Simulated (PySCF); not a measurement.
H₆Ge₂, charge +1, doublet, geometry from GFN2-xTB (a state made from the parent by changing its charge; the spin is typed, not shown lowest), with bond 8-2 at 1.3 times its length.

PySCF was given this input:
```python
from pyscf import gto, scf, dft

mol = gto.M(
    atom='''
Ge   -1.29469349    0.13696748   -0.01998394
Ge    1.29469349   -0.13696748    0.01998394
H    -1.73689031   -0.85395003   -1.06936281
H    -1.48917906    1.58565981   -0.39696865
H    -1.70671536   -0.20986339    1.39019260
H     1.48981544   -1.57304716    0.44218548
H     1.74085897    0.88657228    1.03583544
H     1.82433537    0.25510729   -1.82844187
''',
    basis='cc-pvdz',
    charge=1,
    spin=1,
    verbose=4,
)

mf = dft.UKS(mol)
mf.xc = 'm062x'
mf.kernel()
```

What does this run give for the HOMO energy, <S^2>, nuclear repulsion energy, Mulliken (on the basis functions themselves) charges in atom order, total energy?


```yaml
HOMO energy: -14.90 eV
"<S^2>": 0.753
nuclear_repulsion_energy: 305.5557 Eh
Mulliken (on the basis functions themselves) charges in atom order: Ge1 0.33, Ge2 0.27, H3 0.06, H4 0.06, H5 0.06, H6 0.06, H7 0.06, H8 0.10
total_energy: -4157.1465 Eh
```

These values belong to the state on which the SCF converged, which isn't shown to be the lowest.
